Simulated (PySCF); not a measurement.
Series B-XY, Y = H, computed as singlets and as triplets. Gas-phase values, no solvent. One relaxed conformer stands for each flexible species; it need not be the lowest. Strings in code marks are SMILES.

All values below come from PBE-D3(BJ)/def2-TZVPD // PBE0-D3(BJ)/def2-TZVPD in PySCF 2.14.0. All species are anions, and every level listed lies above zero: with this functional the outermost electron is unbound and is held only by the finite basis, so the values depend on the basis and are not detachment energies.

```csv
species,highest occupied spin orbital (eV)
"X = H, multiplicity 3 (`[BH2-]` (near-degenerate triplet))",(withheld)
"X = chloro, multiplicity 3 (`[BH-]Cl` (excited triplet))",2.68
"X = hydroxy, multiplicity 1 (`O[BH-]` (lower singlet))",–
"X = hydroxy, multiplicity 3 (`[BH-]O` (excited triplet))",(withheld)
"X = amino, multiplicity 1 (`N[BH-]` (lower singlet))",–
"X = amino, multiplicity 3 (`N[BH-]` (excited triplet))",2.84
"X = silyl, multiplicity 3 (`[BH-][SiH3]` (lower triplet))",1.60
"X = boryl, multiplicity 3 (`[BH-]B` (excited triplet))",1.88
"X = ethynyl, multiplicity 3 (`[BH-]C#C` (near-degenerate triplet))",1.80
"X = mercapto, multiplicity 1 (`[BH-]S` (lower singlet))",–
"X = vinyl, multiplicity 3 (`[BH-]C=C` (lower triplet))",2.03
"X = isocyano, multiplicity 3 (`[BH-][N+]#[C-]` (excited triplet))",1.88
```

Problem. Complete the two entries marked (withheld).

Solution. 
- X = H, multiplicity 3 (`[BH2-]` (near-degenerate triplet)), highest occupied spin orbital (eV): 2.80
- X = hydroxy, multiplicity 3 (`[BH-]O` (excited triplet)), highest occupied spin orbital (eV): 2.88
